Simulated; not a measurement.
Consider the ligand exchange at a Ga–C bond: `B[CH]([GaH2])CO` + HCl → `[Cl][GaH2]` + `BCCO`.

Calculated with an electronic-structure code (gas phase, PBE0-D4/def2-TZVP geometries, no zero-point term in ΔE). CBS: MP2 limit from def2 TZ/QZ plus the TZ coupled-cluster correction, frozen cores. This one scheme is used for every species. For Ga outer-core shells are correlated without core-valence functions, which leaves a few kJ/mol of doubt a bond. Scalar relativity is left out up to krypton. One conformer a species, not always the lowest. Close contacts that the SMILES don't draw, and that count in the energies: O···Ga 2.13 Å in `B[CH]([GaH2])CO`.

| species | CCSD/CBS(def2) energy (Eh) |
| --- | --- |
| `B[CH]([GaH2])CO` | -2104.76948 |
| HCl | -460.37334 |
| `[Cl][GaH2]` | -2384.93795 |
| `BCCO` | -180.22762 |

**Question.** Work out ΔE.

**Answer.** ΔE = (-2384.93795) + (-180.22762) − (-2104.76948) − (-460.37334) = -0.02275 Eh = -59.7 kJ/mol. CCSD(T)/CBS gives -51.0 kJ/mol.

Largest T1 diagnostic among the species: 0.012.

From PBE to PBE0 (25 % exact exchange), in def2-TZVPP and without D4, ΔE moves by −5.4 kJ/mol. In def2-TZVPP, CCSD(T) changes the Hartree–Fock value by +62.9 kJ/mol (the triples alone add +8.7 kJ/mol) and MP2 changes it by +66.1 kJ/mol. The D4 term adds +13.2 kJ/mol with B3LYP and +7.1 kJ/mol with PBE0; it sums over pairs of atoms, weighted by their polarisabilities, and B3LYP, whose exchange is more repulsive, gets the larger term.

B3LYP here is the variant with VWN-RPA as its local correlation; programs differ in this.

Wall-clock times of runs on species here (2 to 13 atoms): PBE0-D4/def2-TZVPP single point (4 runs), 0.2 to 2.4 s each on 2 to 4 threads, plus one NVIDIA H100 GPU for one of the runs; PBE0-D4/def2-TZVP relaxation (4 runs), 0.65 to 39 s each on 2 to 4 threads, plus one NVIDIA H100 GPU for one of the runs. They ran on various AMD EPYC, Arm Neoverse and Intel Xeon processors (where recorded). Some hosts and some GPUs were shared, and the program was a development build.
